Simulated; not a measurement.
The rutherfordium ion Rf10+, configuration [Rn] 5f8. Method: scalar-relativistic Kohn-Sham, r2SCAN, spin-polarised, spherical densities, finite nucleus; open shells are filled with parallel spins first (spin-orbit coupling, left out, can overturn this in heavy ions); meta-GGA in the generalised Kohn-Sham scheme; Fermi nuclear charge, rms radius 5.95 fm (estimated from 0.836 A^(1/3) + 0.57 fm); computed with a radial shooting solver on a logarithmic mesh with Libxc functionals.

Radial electron density D(r) = 4 pi r^2 rho(r):

r (bohr)   D(r) (e/bohr)   spin D(r)
0.0004813          18.31  -0.0000301
0.0005558          21.88  -0.0000358
0.0006419          26.05  -0.0000424
0.0007354          30.61  -0.0000496
0.0008493          36.17  -0.0000583
0.0009808          42.55  -0.0000681
0.001133           49.81  -0.0000792
0.001308           57.99  -0.0000915
0.001511           67.09   -0.000105
0.001731           76.50   -0.000119
0.001999           87.22   -0.000134
0.002309           98.53   -0.000151
0.002666           110.2   -0.000168
0.003079           121.7   -0.000187
0.003556           132.6   -0.000206
0.004074           141.8   -0.000227
0.004705           149.8   -0.000253
0.005434           155.2   -0.000289
0.006275           157.7   -0.000339
0.007247           156.8   -0.000414
0.00837            153.0   -0.000528
0.009589           147.5   -0.000687
0.01107            141.1   -0.000928
0.01279            136.3    -0.00126
0.01477            135.6    -0.00170
0.01706            141.0    -0.00224
0.01954            152.5    -0.00281
0.02257            170.2    -0.00341
0.02607            189.9    -0.00389
0.0301             205.9    -0.00397
0.03477            212.8    -0.00307
0.04015            207.5    0.000140
0.046              193.4     0.00808
0.05312            176.7      0.0280
0.06135            168.3      0.0726
0.07085            174.7       0.165
0.08183            192.4       0.337
0.0945             207.8       0.630
0.1083             206.5        1.04
0.125              184.5        1.62
0.1444             154.4        2.24
0.1668             137.0        2.76
0.1926             141.9        2.92
0.2207             155.5        2.55
0.2548             157.0        1.62
0.2943             134.0       0.524
0.3399             98.14     -0.0593
0.3925             70.15       0.553
0.4533             59.47        2.61
0.5194             58.65        5.41
0.5998             55.84        8.11
0.6927             46.98        9.39
0.8                35.91        8.84
0.9239             26.80        6.94
1.067              19.98        4.53
1.222              14.35        2.52
1.412              8.781        1.07
1.63               4.351       0.331
1.883              1.660      0.0650
2.175             0.4667     0.00412
2.511            0.09287    -0.00162
2.877            0.01412   -0.000570
3.323           0.001247  -0.0000797

D(r) has 5 maxima, at r = 0.00648, 0.0350, 0.101, 0.241, 0.507 bohr, and minima at 0.0141, 0.0623, 0.174, 0.499 bohr, inside which lie 1.80, 10.68, 30.28, 64.47 electrons.

The run behind this took 0.39 s of wall time on one thread (processor not recorded).
